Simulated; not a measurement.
`C[SiH2]SB(O)O` + CH₃OH → `CO[SiH2]C` + `OB(O)S`  (ligand exchange at the Si–S bond)

Calculated with an electronic-structure code (gas phase, PBE0-D4/def2-TZVP geometries, no zero-point term in ΔE). CCSD(T)/CBS adds triple-zeta CCSD(T) − MP2 to the extrapolated MP2 energy (def2 sets, frozen cores). This one scheme is used for every species. Functionals use def2-TZVPP. B3LYP here is the variant with VWN-RPA as its local correlation; programs differ in this. Each species was taken in one conformer, which may not be the lowest.

`C[SiH2]SB(O)O`:

```xyz
13

C    -1.972    0.477   -0.196
Si   -0.743    0.511    1.202
S     1.236    1.047    0.550
B     1.667   -0.410   -0.463
O     0.767   -1.415   -0.645
O     2.893   -0.512   -1.053
H    -1.697   -0.291   -0.920
H    -2.005    1.443   -0.703
H    -2.972    0.254    0.188
H    -0.699   -0.787    1.920
H    -1.080    1.585    2.173
H     1.128   -2.127   -1.182
H     3.476    0.226   -0.871
```

CH₃OH:

Z-matrix (Å, degrees):
```
C
O 1 1.409
H 1 1.097 2 112.4
H 1 1.090 2 107.0 3 -118.5
H 1 1.097 2 112.4 3 123.0
H 2 0.959 1 108.5 3 -61.6
```

`CO[SiH2]C`:

Cartesian coordinates in Å:
```
C 1.635 0.390 -0.884
O 0.386 -0.144 -1.246
Si -0.640 -0.836 -0.160
C -1.307 0.391 1.074
H 2.185 0.631 -1.796
H 2.229 -0.326 -0.303
H 1.527 1.309 -0.296
H 0.077 -1.920 0.575
H -1.736 -1.419 -0.972
H -0.509 0.824 1.682
H -2.008 -0.105 1.752
H -1.838 1.205 0.574
```

`OB(O)S`:

Z-matrix (Å, degrees):
```
B
O 1 1.357
S 1 1.829 2 115.3
O 1 1.365 2 119.2 3 180.0
H 2 0.961 1 112.0 3 -180.0
H 3 1.342 1 96.9 2 -180.0
H 4 0.957 1 115.3 2 -180.0
```

| level | ΔE (kJ/mol) | difference from CCSD(T)/CBS |
| --- | --- | --- |
| PBE-D4 | -11.3 | 9.8 |
| r2SCAN-D4 | -20.0 | 1.1 |
| PBE0-D4 | -12.8 | 8.3 |
| B3LYP-D4 | -24.8 | -3.7 |
| ωB97X-V | -22.6 | -1.5 |
| ωB97M-V | -22.6 | -1.5 |
| B2PLYP | -28.3 | -7.2 |
| PBE | -15.1 | 6.0 |
| r2SCAN | -21.1 | 0.0 |
| PBE0 | -16.2 | 4.9 |
| B3LYP | -31.0 | -9.9 |
| HF/def2-TZVPP | -39.9 | -18.8 |
| MP2/def2-TZVPP | -20.4 | 0.7 |
| SCS-MP2/def2-TZVPP | -26.5 | -5.4 |
| CCSD/def2-TZVPP | -27.3 | -6.2 |
| CCSD(T)/def2-TZVPP | -24.0 | -2.9 |
| HF/def2-QZVPP | -41.4 | -20.3 |
| MP2/def2-QZVPP | -19.2 | 1.9 |
| SCS-MP2/def2-QZVPP | -25.1 | -4.0 |
| HF/CBS(def2) | -41.6 | -20.5 |
| MP2/CBS(def2) | -17.4 | 3.7 |
| CCSD/CBS(def2) | -24.4 | -3.3 |
| CCSD(T)/CBS | -21.1 | 0 |

Largest T1 diagnostic among the species: 0.012.

In def2-TZVPP, CCSD(T) changes the Hartree–Fock value by +15.9 kJ/mol (the triples alone add +3.3 kJ/mol) and MP2 changes it by +19.5 kJ/mol. The D4 term adds +6.1 kJ/mol with B3LYP and +3.5 kJ/mol with PBE0; it sums over pairs of atoms, weighted by their polarisabilities, and B3LYP, whose exchange is more repulsive, gets the larger term.

CCSD(T)/CBS has its own doubt, a few kJ/mol and more with outer-core shells, so smaller differences from it don't rank the levels.

Wall times of runs on species here (6 to 13 atoms): PBE-D4/def2-TZVPP single point (4 runs), 1.4 to 3.8 s each on 2 to 4 threads, plus one NVIDIA H100 GPU for one of the runs; B3LYP-D4/def2-TZVPP single point (4 runs), 1.6 to 5 s each on 2 to 4 threads, plus one NVIDIA H100 GPU for one of the runs; wB97X-V/def2-TZVPP single point (4 runs), 4 to 8 s each on 2 to 4 threads, plus one NVIDIA H100 GPU for one of the runs; MP2/def2-QZVPP single point (3 runs), 5.5 to 47 s each on 2 to 4 threads, plus one NVIDIA H100 GPU for one of the runs; CCSD(T)/def2-TZVPP single point (4 runs), 6.5 s to 1.7 min each on 2 to 4 threads, plus one NVIDIA H100 GPU for one of the runs; PBE0-D4/def2-TZVP vibrational analysis (3 runs), 29 s to 1.8 min each on 2 to 4 threads. They ran on AMD EPYC 7R13 or Arm Neoverse V2 (where recorded). Some hosts and some GPUs were shared with other jobs. The program was a development build.
